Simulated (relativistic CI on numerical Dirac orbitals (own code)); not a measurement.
# Fm V: computed level list

These numbers are calculated, not measured: Dirac-Coulomb-Breit CI, separate exchange-only KLI orbitals for each configuration, model QED, valence Slater integrals scaled by 0.8 (own radial code, finite nucleus).

Configurations in the expansion (outside the closed core [Rn]): 5f10.

The lowest level is 5f10 5I_8, with 73 % of that term; Hund's rules for 5f10 give 5I with J = 8, in agreement.

```csv
No.,Configuration,Term,J,E (cm⁻¹),%,Next component (%),Lifetime (s)
1,5f10,5I,8,0.0,73,24 3K,
2,5f10,3G,5,11701.2,43,27 5F,
3,5f10,5I,7,12662.5,87,11 3K,1.25e-02
4,5f10,3D,2,14049.0,28,25 3P,
5,5f10,5I,6,15022.0,41,38 3H,1.75e+00
6,5f10,3F,4,19509.9,34,34 5F,2.96e+01
7,5f10,3H,4,21002.2,22,21 3F,1.22e-01
8,5f10,3K,8,21598.6,34,23 5I,1.13e-02
9,5f10,5I,5,21915.1,43,28 5F,3.44e-02
10,5f10,5G,6,24295.2,60,31 5I,2.03e-02
11,5f10,5S,2,24600.6,47,13 3P,5.83e-02
12,5f10,3G,4,25133.3,30,20 5G,1.89e-02
13,5f10,5F,3,26144.7,62,20 3D,3.54e-02
14,5f10,3D,1,26850.4,47,39 5F,1.93e-02
15,5f10,5G,5,28220.8,40,32 5F,2.33e-02
16,5f10,3L,9,28586.5,83,17 3M,9.27e-02
17,5f10,3F,2,29806.7,44,20 1D,3.56e-02
18,5f10,3K,7,30110.6,49,26 3I,2.25e-02
19,5f10,5I,4,31519.8,26,24 5D,1.74e-02
20,5f10,5G,3,32599.3,38,36 3F,2.06e-02
21,5f10,3H,6,33586.3,50,17 5I,6.23e-03
22,5f10,3M,10,33765.7,91,9 1N,1.89e+00
23,5f10,5G,5,35733.9,32,24 5I,9.80e-03
24,5f10,3K,6,35812.7,35,25 1I,2.55e-02
25,5f10,5D,3,37518.1,32,32 3F,2.26e-02
26,5f10,5F,2,38557.2,54,15 3P,1.08e-02
27,5f10,3P,0,39014.4,74,20 5D,1.78e-01
28,5f10,3G,5,39395.3,28,28 3I,1.27e-02
29,5f10,1L,8,39421.4,45,33 3L,5.80e-02
30,5f10,1G,4,40307.0,40,17 3F,2.26e-02
```

Energies count from the lowest computed level; lifetimes are radiative, by E1, M1, E2, M2 decay to levels of this space only; some are left blank where a channel outside the calculation adds to the decay or the decay crosses a small, uncertain gap.

The mean weight of the leading LS term, summed over parents, in these 30 levels is 47 %, and that of the leading jj configuration (from the same eigenvectors) 72 %, so jj coupling describes them better and the LS labels are nominal.

One configuration and one scale for all Slater integrals: terms of lower spin can come out thousands of cm⁻¹ low, and their order can be wrong.

LS names give the leading component of a level, which can be under half, so a name can repeat, a term be missing and a line seem to break the LS rules.

The calculation behind this needed 0.42 s (wall time) on one thread (processor not recorded).
